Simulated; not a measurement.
All-electron atom: Rh33+ in [Ne] 3s1.5 4s0.5 (fractional occupations, a model configuration).

All-electron calculation, scalar-relativistic Kohn-Sham, LDA (Slater exchange, Perdew-Wang correlation), spin-unpolarised, spherical densities, finite nucleus; Fermi nuclear charge, rms radius 4.4945 fm. Program: a radial shooting solver on a logarithmic mesh with Libxc functionals.

Energy parts (eV):
part                       energy
total                 -105878.896
kinetic                110356.991
electron-nucleus      -228231.907
Hartree                 14026.678
exchange-correlation    -2030.658

Orbitals (lengths in bohr, moments of r in powers of bohr; r(90%) holds 90 % of the orbital's charge):
orbital  occ.  eigenvalue (eV)  <1/r>  r(90%)
1s          2        -24907.58  47.02  0.0585
2s          2        -5128.532  10.83   0.215
2p          6        -4806.116  10.48   0.196
3s        1.5        -2043.803  4.410   0.490
4s        0.5        -1088.993  2.370   0.882

The highest occupied level is 4s at -1089.0 eV. The density falls to 0.001 e/bohr^3 at r = 1.22 bohr. The electron density at the nucleus is 1.238e+05 e/bohr^3 (large components only).

Time and hardware: the calculation behind this took 0.05 s of wall time on one thread (processor not recorded).
